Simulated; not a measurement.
Reaction (β-hydride elimination): `C[O][Sn]([NH2])([O]C)[O]C` → `C[O][SnH]([NH2])[O]C` + `C=O`

Computed with an electronic-structure code on PBE0-D4/def2-TZVP structures; ΔE is electronic, products minus reactants. CCSD(T)/CBS adds triple-zeta CCSD(T) − MP2 to the extrapolated MP2 energy (def2 sets, frozen cores). This one scheme is used for every species. DFT in def2-TZVPP. Elements past krypton have def2 core potentials. For Sn outer-core shells are correlated without core-valence functions, which leaves a few kJ/mol of doubt a bond. Each species was taken in one conformer, which may not be the lowest.

```csv
level,ΔE (kJ/mol),difference from CCSD(T)/CBS
PBE-D4,128.2,-7.5
r2SCAN-D4,136.1,0.4
PBE0-D4,135.6,-0.1
ωB97X-V,132.9,-2.8
ωB97M-V,127.7,-8.0
r2SCAN,132.7,-3.0
PBE0,126.5,-9.2
SCS-MP2/def2-TZVPP,124.8,-10.9
SCS-MP2/def2-QZVPP,129.8,-5.9
HF/CBS(def2),99.8,-35.9
CCSD(T)/CBS,135.7,0
```

Largest T1 diagnostic among the species: 0.015.

In def2-TZVPP, CCSD(T) changes the Hartree–Fock value by +28.0 kJ/mol (the triples alone add +2.8 kJ/mol) and MP2 changes it by +37.5 kJ/mol. The D4 term adds +15.3 kJ/mol with B3LYP and +9.0 kJ/mol with PBE0; it sums over pairs of atoms, weighted by their polarisabilities, and B3LYP, whose exchange is more repulsive, gets the larger term.

CCSD(T)/CBS has its own doubt, a few kJ/mol and more with outer-core shells, so smaller differences from it don't rank the levels.

B3LYP here is the variant with VWN-RPA as its local correlation; programs differ in this.

Wall times of runs on species here (4 to 19 atoms): PBE0-D4/def2-TZVP vibrational analysis, 4 s on 2 threads; PBE0-D4/def2-TZVP relaxation (3 runs), 4.1 to 36 s each on 2 to 4 threads, plus one NVIDIA H100 GPU for 2 of the runs. The processor was AMD EPYC 7R13 (where recorded). Some hosts and some GPUs were shared with other jobs. The program was a development build.
